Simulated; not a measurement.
The numbers below are computed, except where a source is named.
Problem. Rf III, configuration [Rn] 5f14 7s2 (the NIST ground configuration). Code: a radial shooting solver on a logarithmic mesh with Libxc functionals. Model: scalar-relativistic Kohn-Sham, LDA (Slater exchange, Perdew-Zunger correlation), spin-polarised, spherical densities, finite nucleus; Fermi nuclear charge, rms radius 5.95 fm (estimated from 0.836 A^(1/3) + 0.57 fm). Some entries of the table are withheld. Estimate them.

orbital  occ.  eigenvalue (eV)  <1/r> (bohr^-1)
1s          2        -157551.5            156.1
2s          2        -30976.90            36.89
2p          6        -24426.20            28.35
3s          2        -8131.188              (1)
3p          6        -6361.024            11.04
3d         10        -5108.515            10.07
4s          2        -2228.636              (2)
4p          6              (3)            4.961
4d         10        -1176.523            4.465
4f         14        -706.3709            4.123
5s          2        -542.7706            2.749
5p          6        -355.2752              (4)
5d         10        -188.3699            1.944
6s          2         -96.4024            1.175
6p          6         -52.2633           0.8985
5f         14         -36.5255              (5)
7s          2         -20.6697           0.4471

Solution. 
(1) 3s <1/r> (bohr^-1): 13.39
(2) 4s <1/r> (bohr^-1): 5.873
(3) 4p eigenvalue (eV): -1653.564
(4) 5p <1/r> (bohr^-1): 2.306
(5) 5f <1/r> (bohr^-1): 1.411

The calculation behind this took 0.34 s of wall time on one thread (processor not recorded).
